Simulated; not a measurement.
Q: Ionisation ladder of mendelevium, from Md22+ to Md43+. Each ion is in the ground configuration listed by NIST, and IE = E(next ion) - E(this ion). Calculated with a radial shooting solver on a logarithmic mesh with Libxc functionals: Dirac Kohn-Sham, PBE, spin-unpolarised, spherical densities, finite nucleus; open shells fill j = l - 1/2 first; Fermi nuclear charge, rms radius 5.89 fm (estimated from 0.836 A^(1/3) + 0.57 fm).

| species | configuration | IE, Delta-SCF (eV) | <r> HOMO (bohr) |
|---|---|---|---|
| Md22+ | [Xe] 4f14 5d10 6s1 | 491.52 | 0.986 |
| Md23+ | [Xe] 4f14 5d10 | 658.90 | 0.676 |
| Md24+ | [Xe] 4f14 5d9 | 692.30 | 0.671 |
| Md25+ | [Xe] 4f14 5d8 | 726.07 | 0.665 |
| Md26+ | [Xe] 4f14 5d7 | 760.22 | 0.660 |
| Md27+ | [Xe] 4f14 5d6 | 794.74 | 0.654 |
| Md28+ | [Xe] 4f14 5d5 | 829.60 | 0.649 |
| Md29+ | [Xe] 4f14 5d4 | 886.34 | 0.628 |
| Md30+ | [Xe] 4f14 5d3 | 922.76 | 0.623 |
| Md31+ | [Xe] 4f14 5d2 | 959.52 | 0.619 |
| Md32+ | [Xe] 4f14 5d1 | 996.59 | 0.614 |
| Md33+ | [Xe] 4f14 | 1165.2 | 0.590 |
| Md34+ | [Kr] 4d10 4f14 5s2 5p5 | 1204.0 | 0.587 |
| Md35+ | [Kr] 4d10 4f14 5s2 5p4 | 1243.0 | 0.583 |
| Md36+ | [Kr] 4d10 4f14 5s2 5p3 | 1282.2 | 0.580 |
| Md37+ | [Kr] 4d10 4f14 5s2 5p2 | ? | 0.523 |
| Md38+ | [Kr] 4d10 4f14 5s2 5p1 | ? | 0.520 |
| Md39+ | [Kr] 4d10 4f14 5s2 | 1634.1 | 0.511 |
| Md40+ | [Kr] 4d10 4f14 5s1 | 1679.1 | 0.508 |
| Md41+ | [Kr] 4d10 4f14 | ? | 0.288 |
| Md42+ | [Kr] 4d10 4f13 | 2069.0 | 0.286 |
| Md43+ | [Kr] 4d10 4f12 | ? | 0.283 |

Estimate the withheld Delta-SCF values.

A: Md37+: 1459.8 eV (NIST 1430); Md38+: 1503.7 eV (NIST 1480); Md41+: 1992.5 eV (NIST 1840); Md43+: 2146.5 eV (NIST 2020).

Beside tabulated values, note that spin-unpolarised runs miss the spin-polarisation part of the exchange energy of open shells.

Timing: 23 timed runs behind this needed 0.1 to 0.15 s of wall time each (median 0.12 s), on one thread (processor not recorded).
